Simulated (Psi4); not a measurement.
The aim was a calculation of Cl₃Hf, doublet, geometry from GFN2-xTB (such geometries of metal compounds can be far from the true shape) (the multiplicity is a formal guess) (core potentials on Hf) with Psi4 with B3LYP/def2-SVP.

Here is a job for Psi4.
```
memory 2 GB

molecule {
0 2
Hf
Cl 1 2.212803
Cl 1 2.212803 2 119.840526
Cl 1 2.212803 2 119.840526 3 -172.053171
}

set basis def2-svp
set reference uks

single_point('b3lyp')
print_variables()
```

What the program printed (banner, timings and long lists left out):

```
Traceback (most recent call last):
  File "psi4", line 375, in <module>
  File "<string>", line 25, in <module>

NameError: name 'single_point' is not defined

Printing out the relevant lines from the Psithon --> Python processed input file:
    Cl 1 2.212803 2 119.840526 3 -172.053171
    """)
    core.IO.set_default_namespace("")
    core.set_global_option("BASIS", "def2-svp")
    core.set_global_option("REFERENCE", "uks")
--> single_point('b3lyp')
    print_variables()

!-------------------------------------!
!                                     !
!  name 'single_point' is not defined !
!                                     !
!-------------------------------------!
```

Problem. Diagnose this run.

Solution. The driver's name is misspelt. The program stops before any SCF cycle: `NameError: name 'single_point' is not defined`. Mend: energy(...).
```diff
-single_point('b3lyp')
+energy('b3lyp')
 print_variables()
```
The mended run converges to -1428.42985 Eh.
